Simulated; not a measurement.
Reaction (formal exchange of groups at a Y–Cl bond): `[NH2][Y]([NH2])[Cl]` + `C=C(O)Br` → `[NH2][Y]([NH2])[OH]` + `C=C(Cl)Br`

Isolated molecules relaxed with PBE0-D4/def2-TZVP; ΔE leaves out vibrations. CCSD(T)/CBS is the MP2 limit (def2-TZVPP, def2-QZVPP) plus CCSD(T) − MP2 in def2-TZVPP, frozen cores. DFT in def2-TZVPP. Elements past krypton have def2 core potentials. For Br, Y outer-core shells are correlated without core-valence functions, which leaves a few kJ/mol of doubt a bond. Scalar relativity is left out up to krypton. One conformer a species, not always the lowest.

```csv
level,ΔE (kJ/mol),difference from CCSD(T)/CBS
r2SCAN-D4,81.4,13.9
PBE0-D4,81.1,13.6
B2PLYP,71.9,4.4
BHLYP,85.9,18.4
CAM-B3LYP,76.9,9.4
LC-ωPBE,77.4,9.9
RPA@PBE/def2-TZVPP,66.9,-0.6
MP2/def2-TZVPP,63.9,-3.6
SCS-MP2/def2-TZVPP,64.9,-2.6
CCSD/CBS(def2),71.1,3.6
CCSD(T)/CBS,67.5,0
```

Largest T1 diagnostic among the species: 0.013.

From r2SCAN to r2SCAN0 (25 % exact exchange), in def2-TZVPP and without D4, ΔE moves by +5.1 kJ/mol. At CCSD(T), def2-SVP lies +12.9 kJ/mol from the extrapolated value and def2-TZVPP +3.1 kJ/mol. Leaving LDA and LC-ωPBE aside and taking each functional with its dispersion term where it has one, the values, not all of them listed here, spread over 21.9 kJ/mol, from BLYP-D4 to r2SCAN0-D4. LDA lies +3.4 kJ/mol from PBE without D4.

CCSD(T)/CBS has its own doubt, a few kJ/mol and more with outer-core shells, so smaller differences from it don't rank the levels.

Wall-clock times of runs on species here (6 to 9 atoms): BLYP-D4/def2-TZVPP single point (4 runs), 1.1 to 1.9 s each; r2SCAN0-D4/def2-TZVPP single point (4 runs), 2.8 to 4.6 s each; MP2/def2-QZVPP single point (4 runs), 10 to 17 s each; CCSD(T)/def2-TZVPP single point (4 runs), 21 s to 1.8 min each. They ran on 2 to 4 threads of Arm Neoverse V1 or Arm Neoverse V2 (where recorded). Some hosts were shared with other jobs. The program was a development build.
